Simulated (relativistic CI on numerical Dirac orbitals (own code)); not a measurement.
Method of calculation: Dirac-Coulomb-Breit CI, KLI orbitals optimised for each configuration, model QED, unscaled Slater integrals (own radial code, finite nucleus).

The strongest absorption lines from the ground level of an ion, among the configurations computed and to levels below about 4600 eV (vacuum wavelength in nm, gf): 0.28136 (0.62), 0.28416 (0.72), 0.28604 (1.5), 0.29138 (0.84), 0.31112 (0.82), 0.31211 (0.53), 1.3617 (1.5), 1.4241 (0.51).

**Question.** Which ion is it?
A. No⁷⁴⁺
B. Th⁶⁴⁺
C. No⁷⁶⁺
D. Hs⁸²⁺

**Answer.** C. No⁷⁶⁺ has 26 electrons and the ground level 3s2 3p6 3d8 3F_4; the strongest line goes to 3s2 3p5 3d9 3D°_3. The pattern of lines fixes the number of electrons, and along that sequence the line energies rise steadily with the charge (about as its square where n changes within one kind of shell, about linearly where n is kept but much faster in heavy ions where fine structure, which grows about as Z⁴, sets the gap, and irregularly where shells cross), which fixes Z. Configurations outside the model, such as inner-shell arrays, can give stronger lines. At this charge energies of transitions that change n are usually good to better than 1 %, and those within a shell (Δn = 0) to a few per cent.

LS names give the leading component of a level, which can be under half, so a name can repeat, a term be missing and a line seem to break the LS rules.

Cost: the run behind this needed 1.2 s of wall time on one thread (processor not recorded).
